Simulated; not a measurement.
Strength of the Se–C bond: C3H8Se → C2H5Se + CH3

Species: C3H8Se `CC[Se]C`, singlet; C2H5Se `CC[Se]`, doublet; CH3 (methyl radical) `[CH3]`, doublet. 

Shapes, held fixed at every level: PBE0-D4/def2-TZVP. Flexible molecules stand in one conformer, not always the lowest. Programs: an electronic-structure code. The zero-point and thermal change to 298 K, harmonic and unscaled (PBE0-D4/def2-TZVP), is -18.5 kJ/mol.

```json
{"level": "HF/def2-SVP", "kind": "Hartree–Fock", "ΔH(298 K) (kJ/mol)": "+140.7", "less CCSD(T)/def2-TZVPP": "-129.1", "core time (sum over the molecules)": "–"}
{"level": "r2SCAN-D4/def2-TZVPP", "kind": "meta-GGA", "ΔH(298 K) (kJ/mol)": "+254.1", "less CCSD(T)/def2-TZVPP": "-15.7", "core time (sum over the molecules)": "92 s"}
{"level": "B3LYP-D4/def2-TZVPP", "kind": "global hybrid", "ΔH(298 K) (kJ/mol)": "+258.0", "less CCSD(T)/def2-TZVPP": "-11.8", "core time (sum over the molecules)": "63 s"}
{"level": "BHLYP-D4/def2-TZVPP", "kind": "global hybrid", "ΔH(298 K) (kJ/mol)": "+244.4", "less CCSD(T)/def2-TZVPP": "-25.4", "core time (sum over the molecules)": "47 s"}
{"level": "r2SCAN0-D4/def2-TZVPP", "kind": "global hybrid", "ΔH(298 K) (kJ/mol)": "+248.3", "less CCSD(T)/def2-TZVPP": "-21.5", "core time (sum over the molecules)": "78 s"}
{"level": "B2PLYP/def2-TZVPP", "kind": "double hybrid", "ΔH(298 K) (kJ/mol)": "+259.2", "less CCSD(T)/def2-TZVPP": "-10.6", "core time (sum over the molecules)": "59 s"}
{"level": "MP2/def2-TZVPP", "kind": "perturbation theory", "ΔH(298 K) (kJ/mol)": "+288.7", "less CCSD(T)/def2-TZVPP": "+18.9", "core time (sum over the molecules)": "–"}
{"level": "CCSD(T)/def2-TZVPP", "kind": "coupled cluster or CI", "ΔH(298 K) (kJ/mol)": "+269.8", "less CCSD(T)/def2-TZVPP": "0.0", "core time (sum over the molecules)": "23 min"}
```

The highest level, CCSD(T)/def2-TZVPP, gives ΔH(298 K) = +269.8 kJ/mol; the levels span +140.7 to +288.7. The column of differences is taken from that level and isn't an error. Hartree–Fock misses the correlation of the pair that is broken and comes out low. No measured value is set beside it here. Open shells run unrestricted unless RO is named. Relativity is left out for Se unless named. Correlated rows may include outer-core shells of Se, which these sets cover unevenly. Core time is wall time times threads, on shared x86 and Arm servers, and rough.

Time and hardware: 24 timed runs behind this (inputs of 4 to 12 atoms) took 0.35 s to 4 min of wall time each (median 6.3 s), on 2 to 4 threads of Arm Neoverse V1 or Arm Neoverse V2 (where recorded). Among them: BHLYP-D4/def2-TZVPP single point (3 runs), 0.35 to 9 s each; B3LYP-D4/def2-TZVPP single point (3 runs), 0.45 to 13 s each; r2SCAN-D4/def2-TZVPP single point (3 runs), 0.9 to 20 s each; CCSD(T)/def2-SVP single point (3 runs), 0.4 to 9 s each; PBE0-D4/def2-TZVP vibrational analysis (3 runs), 3.1 s to 2.8 min each; CCSD(T)/def2-TZVPP single point (3 runs), 1.1 s to 4 min each. Each time covers all that its run computed. Some hosts were shared, so the times are rough. The program was a development build.
